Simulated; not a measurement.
Values are calculated unless marked as measured or tabulated.
Species: Fr60+. Configuration: [Ar] 3d9 (the NIST ground configuration).

Code: a radial shooting solver on a logarithmic mesh with Libxc functionals. Model: Dirac Kohn-Sham, PBE, spin-unpolarised, spherical densities, finite nucleus; open shells fill j = l - 1/2 first; Fermi nuclear charge, rms radius 5.6951 fm.

Energy parts (hartree):
total: -21155.5004
kinetic: 25648.9425
electron-nucleus: -49745.3267
Hartree: 3229.7222
exchange-correlation: -288.8385

Orbitals (lengths in bohr, moments of r in powers of bohr; r(max) is where P^2 peaks):
orbital  occ.  eigenvalue (hartree)      <r^2>    r(max)  <1/r>
1s1/2       2             -3855.679  0.0003057  0.008953  111.3
2s1/2       2             -815.8975   0.004517   0.05269  27.91
2p1/2       2             -791.7367   0.003142   0.03808  27.87
2p3/2       4             -684.0950   0.004297   0.04635  21.44
3s1/2       2             -295.3253    0.02791    0.1466  10.49
3p1/2       2             -284.7673    0.02505    0.1358  10.40
3p3/2       4             -258.8434    0.03046    0.1516  8.706
3d3/2       4             -242.4649    0.02269    0.1165  8.580
3d5/2       5             -236.9239    0.02411    0.1207  8.220

The highest occupied level is 3d5/2 at -6447.0 eV. The density falls to 0.001 e/bohr^3 at r = 0.54 bohr.

Run time: the calculation behind this needed 0.07 s of wall time on one thread (processor not recorded).
